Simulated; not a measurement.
The numbers below are computed, except where a source is named.
Species: neutral rubidium. Configuration: [Ar] 3d10 4s1 4p6 5s1 4d1 (not the ground configuration).

Level of theory: Dirac Kohn-Sham, PBE, spin-unpolarised, spherical densities, finite nucleus; open shells fill j = l - 1/2 first; Fermi nuclear charge, rms radius 4.2036 fm (a radial shooting solver on a logarithmic mesh with Libxc functionals).

Energy parts (hartree):
part                       energy
total                 -2980.17257
kinetic                3064.95178
electron-nucleus      -7187.98884
Hartree                1243.37920
exchange-correlation   -100.51472

Orbitals (lengths in bohr, moments of r in powers of bohr; <r^-3> diverges for s and p1/2; r(max) is where P^2 peaks; r(90%) holds 90 % of the orbital's charge):
| orbital | occ. | eigenvalue (hartree) | <r^-3> | r(90%) | r(max) | <r^2> | small-component weight |
|---|---|---|---|---|---|---|---|
| 1s1/2 | 2 | -552.5236 | - | 0.0721 | 0.02628 | 0.002187 | 1.81e-02 |
| 2s1/2 | 2 | -74.01479 | - | 0.275 | 0.1497 | 0.03723 | 3.61e-03 |
| 2p1/2 | 2 | -67.15437 | - | 0.249 | 0.1173 | 0.02846 | 3.61e-03 |
| 2p3/2 | 4 | -64.92044 | 1566 | 0.255 | 0.1207 | 0.02987 | 3.51e-03 |
| 3s1/2 | 2 | -11.19606 | - | 0.758 | 0.4511 | 0.2991 | 8.98e-04 |
| 3p1/2 | 2 | -8.73767 | - | 0.778 | 0.4406 | 0.3058 | 8.45e-04 |
| 3p3/2 | 4 | -8.40187 | 237.8 | 0.794 | 0.4494 | 0.3182 | 8.20e-04 |
| 3d3/2 | 4 | -4.10067 | 31.78 | 0.850 | 0.3916 | 0.3339 | 7.03e-04 |
| 3d5/2 | 6 | -4.04359 | 30.63 | 0.856 | 0.3942 | 0.3385 | 6.96e-04 |
| 4s1/2 | 1 | -1.34799 | - | 2.10 | 1.249 | 2.316 | 1.63e-04 |
| 4p1/2 | 2 | -0.76505 | - | 2.46 | 1.383 | 3.092 | 1.25e-04 |
| 4p3/2 | 4 | -0.72968 | 25.12 | 2.51 | 1.410 | 3.223 | 1.21e-04 |
| 5s1/2 | 1 | -0.11605 | - | 6.86 | 3.892 | 24.22 | 1.71e-05 |
| 4d3/2 | 1 | -0.03662 | 0.7072 | 7.09 | 2.337 | 21.51 | 2.76e-05 |
| 4d5/2 | 0 | -0.03542 | 0.6689 | 7.20 | 2.366 | 22.17 | 2.69e-05 |

The highest occupied level is 4d3/2 at -0.996 eV. Summed over all electrons, <r^2> = 73.23 bohr^2, which gives a Langevin (diamagnetic) susceptibility term of -58 x 10^-6 cm^3/mol.

The run behind this took 0.12 s on one thread (processor not recorded).
